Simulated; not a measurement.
Values are calculated unless marked as measured or tabulated.
All-electron atom: No2+ in [Hg] 5f14 7s2 6p(up 2, down 2) (spins set by hand, not the high-spin state). Code: a radial shooting solver on a logarithmic mesh with Libxc functionals. Model: scalar-relativistic Kohn-Sham, r2SCAN, spin-polarised, spherical densities, finite nucleus; meta-GGA in the generalised Kohn-Sham scheme; Fermi nuclear charge, rms radius 5.9 fm (estimated from 0.836 A^(1/3) + 0.57 fm).

Normalised radial functions P(r) = r R(r), r in bohr:

r,6p,7s
0.002349,0.0128,0.0529
0.003209,0.0205,0.0569
0.004384,0.0324,0.0575
0.005989,0.0502,0.0520
0.008182,0.0757,0.0377
0.01118,0.1091,0.0124
0.01539,0.1481,-0.0239
0.02103,0.1789,-0.0616
0.02873,0.1792,-0.0837
0.03925,0.1183,-0.0664
0.05362,-0.0191,0.0021
0.07326,-0.1861,0.0899
0.1001,-0.2472,0.1113
0.1367,-0.0690,0.0023
0.1868,0.2506,-0.1440
0.2552,0.3189,-0.1081
0.3486,-0.0832,0.1263
0.4763,-0.4951,0.2151
0.6507,-0.2640,-0.0543
0.8889,0.4626,-0.3375
1.214,0.9429,-0.2109
1.659,0.8451,0.2509
2.266,0.4528,0.6353
3.096,0.1486,0.6530
4.23,0.0283,0.3749
5.779,0.0026,0.1139
7.895,0.0001,0.0160

6p: eigenvalue -49.333 eV, 4 radial nodes at r = 0.0517, 0.146, 0.332, 0.735 bohr, <r> = 1.50 bohr, 90 % of the charge inside 2.17 bohr. 7s: eigenvalue -19.674 eV, 6 radial nodes at r = 0.0126, 0.0532, 0.137, 0.298, 0.621, 1.42 bohr, <r> = 2.95 bohr, 90 % of the charge inside 4.19 bohr.

Time and hardware: the run behind this took 0.42 s of wall time on one thread (processor not recorded).
